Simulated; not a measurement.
The structure below was handed to an optimiser as a first guess. [Cl4HSi2]+ (intended: bonds 4 Cl–Si, 1 H–Si, 1 Si–Si), torsions set: Cl1-Si2-Si4-Cl5 = 120 deg.

```xyz
7

Cl     2.1166    -1.9641    -0.0938
Si     1.2790    -0.2007     0.1040
Cl     2.5080     1.2779     0.4934
Si    -1.1144     0.0730    -0.1033
Cl    -1.7815     0.8084     1.6172
Cl    -1.4154     1.2863    -1.6508
H     -1.5922    -1.2807    -0.3666
```
Charge +1, spin multiplicity 1.

Calculation: PBE0/def2-TZVP, restricted as run.

After 7 energy evaluations the energy has fallen by 0.84 kcal/mol and the intended bonds are there. The end point (Cs): very flat minimum (lowest mode 4i cm⁻¹; its symmetry is not resolved). The set torsions now read 122°.

Final geometry:
Bond lengths (Å): Cl1–Si2 1.974, Si2–Cl3 1.972, Si2–Si4 2.401, Si4–Cl5 2.005, Si4–Cl6 2.006, Si4–H7 1.471; angles (°): Cl1–Si2–Cl3 115.3, Cl1–Si2–Si4 124.0, Cl3–Si2–Si4 120.7, Si2–Si4–Cl5 102.8, Si2–Si4–Cl6 102.5, Si2–Si4–H7 106.9, Cl5–Si4–Cl6 115.0, Cl5–Si4–H7 114.0, Cl6–Si4–H7 113.9.

Bonds are judged by distance (1.2 times the sum of covalent radii, 1.32 for bridging hydrogen, 1.5 where pieces are held stiffly; atoms across a flat four-ring of two O, N, S or halogen bridges, and doubly bridged s-block atoms, are not joined).
